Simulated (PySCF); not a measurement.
# Match the barriers

Saddle point of CH3BF2, singlet (CH₃BF₂ ([CH3][B]([F])[F]) → CH₂BF ([CH2][B][F]) + HF; bonds formed: F2–H4; bonds broken: B1–F2, C3–H4), PBE0-D4/def2-TZVP structure:

| atom | x (Å) | y (Å) | z (Å) |
| --- | --- | --- | --- |
| B1 | 0.1559 | -0.1889 | 0.7126 |
| F2 | 1.3216 | -0.9361 | -0.3906 |
| C3 | -0.7131 | 0.3980 | -0.2424 |
| H4 | 0.8818 | -0.1270 | -0.8198 |
| F5 | 0.6708 | -0.2887 | 1.8946 |
| H6 | -0.9842 | -0.1068 | -1.1644 |
| H7 | -1.3331 | 1.2496 | 0.0101 |

Computed with PySCF 2.14 with density fitting (its default auxiliary sets; JK sets also for MP2 and CCSD(T)) (basis: def2-TZVPP, with def2-QZVPP for the basis limit); correlated methods freeze the cores. B3LYP uses VWN-RPA correlation. Extrapolation: Hartree–Fock as exp(−7.88 √X), correlation as X^−2.97. Four methods, as single points on the PBE0-D4 structures, gave these electronic barriers from the start structure: 3.819, 4.093, 4.385, 4.789 eV.

(1) The methods were, in alphabetical order, B3LYP-D4, BHLYP-D4, HF, PBE-D4. Which gave which? (A judgement: the text doesn't fix the answer.)

No T1 diagnostic of these runs exceeds 0.014.

Answers

(1) Computed: PBE-D4 3.819; B3LYP-D4 4.093; BHLYP-D4 4.385; HF 4.789 eV. For comparison, CCSD(T) at an estimated basis limit (MP2 extrapolated from triple and quadruple zeta, plus CCSD(T) − MP2 in triple zeta) gives 4.165 eV.

Labels in which every atom is bracketed show which atoms are joined, not bond orders.

For scale, one of the runs: CCSD(T)/def2-TZVPP, 166 basis functions, launched by `OMP_NUM_THREADS=4 python run.py`. The run took 2.6 min on 4 CPU threads of a Oxide Virtual Turin-like (shared host), with 1.6 GiB of host memory at its peak.
